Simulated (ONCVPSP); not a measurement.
# Cutoff test, copper (Cu), ONCV

* Element: Cu (Z = 29)
* Generator: ONCVPSP 4.0.1
* Type: optimised norm-conserving Vanderbilt (ONCV)
* Functional: Wu-Cohen
* Relativity: scalar-relativistic
* Frozen core: [Ne]
* Valence charge: 19
* Reference configuration: 3s2 3p6 3d10 4s1
* Partial waves: 3s+4s: rc 1.40 bohr, ncon 4, nbas 8, qcut 6.8 1/bohr, 2 projectors; 3p: rc 0.70 bohr, ncon 4, nbas 7, qcut 12.8 1/bohr, 3 projectors, debl 3.4 Ha; 3d: rc 1.50 bohr, ncon 4, nbas 9, qcut 9.4 1/bohr, 2 projectors, debl 1.2 Ha
* Local potential: polynomial inside 0.55 bohr (lpopt 5, dvloc0 0 Ha)
* Core correction: Teter function, fcfact 4, rcfact 1.35

**Question.** For each optimised wave give the share of its norm inside rc, the residual kinetic energy above qcut (Ha) and the cutoffs (Ha) for errors of 10, 1, 0.1 and 0.01 mHa per electron.

**Answer.**

```csv
wave,norm inside rc,residual KE,10 mHa,1 mHa,0.1 mHa,0.01 mHa
3s,0.981,6.7e-06,13.3,17.0,20.1,23.1
4s,0.058,3.6e-05,8.8,12.7,16.3,68.2
3p,0.488,1.1e-03,35.3,83.3,257.9,309.2
p projector 2,0.050,1.7e-04,27.6,41.1,94.5,377.5
p projector 3,0.038,3.0e-04,30.1,53.2,147.1,273.1
3d,0.816,1.1e-04,33.8,39.0,45.0,159.8
d projector 2,0.126,1.5e-04,33.2,39.6,46.3,115.8
```

The occupied waves need 83 Ha and 258 Ha for 1 and 0.1 mHa. Note: ghosts flagged at negative energy: p at -3076.0 eV; GHOST(+) flagged for s at 195.4 eV. A true bound ghost makes a file unfit for plane-wave use. 2 of 4 tests not solved or not reliable.

The ONCVPSP run behind this needed 5.1 s (wall time) on one thread (processor not recorded).
